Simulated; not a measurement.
Values are calculated unless marked as measured or tabulated.
All-electron atom: Ca V in [Ne] 3s2 3p4. Code: a radial shooting solver on a logarithmic mesh with Libxc functionals. Model: non-relativistic Kohn-Sham, PBEsol, spin-polarised, spherical densities, point nucleus; open shells are filled with parallel spins first.

Unscreened Slater integrals over Kohn-Sham orbitals (hartree). They are taken over the spin-up orbitals.

integral      value
F0(3p,3p)   0.77864
F2(3p,3p)   0.39643
F0(3p,3s)   0.79732
G1(3p,3s)   0.53397
F0(3p,2p)    1.0501
F2(3p,2p)   0.20843
G0(3p,2p)  0.083839
G2(3p,2p)  0.086403
F0(3s,3s)   0.81787
F0(3s,2p)    1.0820
G1(3s,2p)  0.090653
F0(2p,2p)    2.7897
F2(2p,2p)    1.3049

Derived for the open shells (J is the average intra-shell exchange parameter used in DFT+U). 3p: J = F2/5 = 0.07929 hartree; in LS coupling 1D lies 6 F2/25 = 0.09514 hartree above 3P.

Timing: the calculation behind this needed 0.08 s on one thread (processor not recorded).
